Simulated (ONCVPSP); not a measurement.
**Ac (Z = 89): one change to an ONCV potential, before and after**

* Element: actinium
* Generator: ONCVPSP 4.0.1
* Type: optimised norm-conserving Vanderbilt (ONCV)
* Functional: PBEsol
* Relativity: scalar-relativistic
* Frozen core: [Xe] 4f14 5d10
* Valence charge: 11
* Reference configuration: 6s2 6p6 6d1 7s2
* Partial waves: 6s+7s: rc 2.55 bohr, ncon 4, nbas 8, qcut 5 1/bohr, 2 projectors; 6p: rc 3.00 bohr, ncon 4, nbas 7, qcut 5.1 1/bohr, 3 projectors, debl 2.9 Ha; 6d: rc 4.00 bohr, ncon 5, nbas 10, qcut 3.3 1/bohr, 2 projectors, debl 1 Ha; f scattering state at 0.38 Ha: rc 3.85 bohr, ncon 4, nbas 7, qcut 2.5 1/bohr, 1 projector
* Local potential: polynomial inside 1.95 bohr (lpopt 5, dvloc0 0 Ha)
* Core correction: none

In the f channel the program set the typed energies aside and used 0.000 Ha.

Change: d: debl 4.65.

Cutoffs: the cutoffs (Ha) at which the residual kinetic energy of the hardest occupied pseudo-wave falls to 1 and 0.1 mHa per electron; they do not see the model core or the augmentation charge, which bear on the density cutoff. Errors are all-electron minus pseudo energies relative to the spin-unpolarised reference configuration.

Task: Predict the effect on cutoff, ghosts and configuration errors.

Result: The potential gets neither clearly harder nor softer (8.4 Ha and 10 Ha → 8.4 Ha and 10 Ha); of the 3 tests that both files solve, the error grows in 3 and shrinks in 0 by more than 15 % and 0.3 meV (median size 2.4 → 8.8 meV); the range in which the d phases agree narrows (upper end 2.4 → 0.2); neither file shows a bound ghost.

```tsv
quantity	base	changed
cutoff, loose	8.4 Ha	8.4 Ha
cutoff, tight	10 Ha	10 Ha
bound ghosts	none	none
GHOST(+) flags under 300 eV	f at 49.4 eV, s at 60.4 eV, p at 208.1 eV	f at 49.4 eV, s at 60.4 eV, d at 73.3 eV, p at 208.1 eV
tests with a reliable result	3 of 4	3 of 4
error for 6s2 6p6 6d1 7s1, meV [ΔE 6.30 eV]	-2.4	-8.8
error for 6s2 6p6 6d1 7s0, meV [ΔE 17.54 eV]	-8.2	-50
error for 6s2 6p6 6d1 7s1.5, meV [ΔE 2.56 eV]	-0.9	-2.1
s: phases at 2.59 bohr within 0.05 rad from the reference energy up to (Ha; the scan ends near 5)	2.1	2.1
p: phases at 3.04 bohr within 0.05 rad from the reference energy up to (Ha; the scan ends near 5)	to the end of the scan	to the end of the scan
d: phases at 4.06 bohr within 0.05 rad from the reference energy up to (Ha; the scan ends near 5)	2.4	0.2
f: phases at 3.91 bohr within 0.05 rad from the reference energy up to (Ha; the scan ends near 5)	0.1	0.1
```

Changed file: The cutoffs count occupied waves only; projector 2 of the d channel, the hardest unoccupied one, needs 22 Ha at the loose tolerance.

Timing: of two timed runs behind this, the shorter took 7.5 s of wall time and the longer 7.7 s, on one thread (processor not recorded).
